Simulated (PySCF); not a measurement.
**Two-component Hartree-Fock for At⁶³⁺ (astatine, charge +63)**

Start: [Ar] 3d4; 3d3/2 filled at m_j = -3/2, -1/2, +1/2, +3/2. Calculated with PySCF 2.14 in an uncontracted even-tempered set (15 s from 21 bohr⁻², ratio 2.8; 13 p from 27 bohr⁻², ratio 2.8; 8 d from 27 bohr⁻², ratio 2.8; 3 f from 87 bohr⁻², ratio 3): generalised Hartree-Fock with the X2C-1e Hamiltonian and a Gaussian nucleus; one run each with spin-orbit coupling (SO) switched off, then screened by Boettger's factors.

| spinor shell | electrons | ε, spin-free (eV) | ε, screened SO (eV) | weight of nominal j (screened SO) | rms radius, screened SO (bohr) |
| --- | --- | --- | --- | --- | --- |
| 1s1/2 | 2 | -100918.0 | -100859.5 | 1.000 | 0.0172 |
| 2s1/2 | 2 | -22118.8 | -22095.2 | 1.000 | 0.0690 |
| 2p1/2 | 2 | -19524.0 | -21444.1 | 1.000 | 0.0582 |
| 2p3/2 | 4 | -19524.0 | -18784.1 | 1.000 | 0.0665 |
| 3s1/2 | 2 | -8381.8 | -8374.1 | 1.000 | 0.171 |
| 3p1/2 | 2 | -7617.2 | -8122.6 | 1.000 | 0.162 |
| 3p3/2 | 4 | -7617.2 | -7416.7 | 1.000 | 0.178 |
| 3d3/2 | 4 | -7008.9 | -7076.5 | 1.000 | 0.151 |

```tsv
quantity	spin-free	screened SO
E (hartree)	-18769.42703	-18827.63992
M_J	0	0
⟨J²⟩	4.000	0.000
⟨L²⟩	6.000	2.510
⟨S²⟩	6.000	2.510
```

Breit and QED terms are absent; they matter most for the inner s and p1/2 levels.

Densities and radii are taken from the X2C orbitals without a picture-change correction, which distorts them close to the nucleus.

Without spin-orbit coupling the j labels of p, d and f shells carry no meaning; the spin-free column gives the mean over the occupied spinors of each nl shell, and its ⟨J²⟩ belongs to a mixture of degenerate components.

Cost: of two timed runs behind this, the shorter needed 3.2 s of wall time and the longer 8.2 s, on one thread of Intel Xeon 6975P-C. The hosts were shared with other jobs. Work shared with other runs, such as the integrals, isn't counted.
